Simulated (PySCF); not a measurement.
PySCF input:

```python
from pyscf import gto, scf, dft

mol = gto.M(
    atom='''
    F    -1.80859123    0.87204318   -0.12027153
    C    -1.19277641   -0.32990127    0.05142083
    Br    0.75235255   -0.11834119    0.01472242
    H    -1.44634856   -0.73385834    1.02686496
    H    -1.45201134   -0.99318101   -0.76823070
    ''',
    basis='def2-tzvpd',
    charge=1,
    spin=1,
    verbose=4,
)

mf = dft.UKS(mol, xc='m062x').density_fit(auxbasis='def2-universal-jkfit')
mf.grids.level = 4
mf.conv_tol = 1e-9
mf.max_cycle = 100
mf.max_memory = 1500
mf.kernel()
if not mf.converged:
    mf = mf.newton()
    mf.kernel(mf.make_rdm1())
for _ in range(2):
    mo, _, stable, _ = mf.stability(return_status=True)
    if stable:
        break
    mf.kernel(mf.make_rdm1(mo, mf.mo_occ))
mf.analyze()
```

**Question.** What final total energy does it print?

**Answer.** -2712.93706 Eh (M06-2X/def2-TZVPD).

This state (charge 1, doublet) is run at the relaxed geometry of the species with charge 0 and multiplicity 1.
